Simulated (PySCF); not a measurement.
**Mayer bond orders and bond lengths**

Compound: C₆H₅F₂OP.
Atom-mapped SMILES: `[CH3:1][C:2](=[O:3])[p:4]1[cH:5][c:6]([F:7])[c:8]([F:9])[cH:10]1` (hydrogens: H11, H12, H13 on C1; H14 on C5; H15 on C10)

Structure used (GFN2-xTB), in Å, numbered top down from 1:
```
atom  x, y, z in Å
C1    -2.356    0.423   -0.197
C2    -1.498   -0.790   -0.050
O3    -1.701   -1.862   -0.534
P4    -0.034   -0.563    1.118
C5     0.609    1.040    0.625
C6     1.799    0.876    0.014
F7     2.588    1.880   -0.382
C8     2.160   -0.498   -0.236
F9     3.292   -0.805   -0.875
C10    1.256   -1.400    0.194
H11   -2.485    0.906    0.770
H12   -1.854    1.125   -0.863
H13   -3.321    0.154   -0.622
H14    0.199    1.989    0.917
H15    1.341   -2.467    0.100
```

Bond orders from the PBE0/pcSseg-1 density (PySCF). Isolated species at its GFN2-xTB geometry (one conformer only).

(1) How far do the computed orders between heavy atoms stray from the drawn ones?

(2) Set the Mayer orders of the bonds beside their lengths.

Answers

(1) The largest departure is 0.521, at P4–C5 (drawn aromatic, 0.979), counting aromatic bonds as 1.5. Drawn single, order below 0.88: C2–P4 (0.835). The bonds drawn aromatic range from 0.98 to 1.71.

(2) 
```tsv
bond	drawn as	length (Å)	Mayer order
C1–C2	single	1.494	0.990
C2–O3	double	1.193	2.004
C2–P4	single	1.887	0.835
P4–C5	aromatic	1.796	0.979
C5–C6	aromatic	1.348	1.702
C6–F7	single	1.336	0.978
C6–C8	aromatic	1.443	1.092
C8–F9	single	1.336	0.976
C8–C10	aromatic	1.348	1.705
C10–P4	aromatic	1.793	1.005
C1–H11	single	1.089	0.940
C1–H12	single	1.089	0.933
C1–H13	single	1.088	0.947
C5–H14	single	1.075	0.924
C10–H15	single	1.075	0.928
```

By pair of heavy elements: C–C: lowest C1–C2 (0.990, 1.494 Å), highest C8–C10 and C5–C6 (1.705, 1.348 Å). C–P: lowest C2–P4 (0.835, 1.887 Å), highest C10–P4 (1.005, 1.793 Å). C–F: all 2 within 0.02 of one another (0.976 to 0.978). Bonds named together lie within 0.004.

Problem. Sum the orders of all bonds at each heavy atom with more than one neighbour and set the sums beside the valence in the SMILES.

Solution. C1 3.810 (drawn 4), C2 3.829 (drawn 4), P4 2.819 (drawn 3), C5 3.605 (drawn 4), C6 3.772 (drawn 4), C8 3.773 (drawn 4), C10 3.638 (drawn 4). Orders between atoms that aren't bonded are not in these sums.

For a closed shell the Mayer order of atoms A and B is Σ (PS)μν (PS)νμ over the basis functions μ on A and ν on B, with P the density and S the overlap matrix.

These values come from a run that also computed NMR shieldings. The run took 79 s wall (with the writing of density and orbital grids) on one thread of an Arm Neoverse N1, no GPU, shared host with 64 logical CPUs at a one-minute load of 58, and the process peaked at 1.0 GiB of memory.
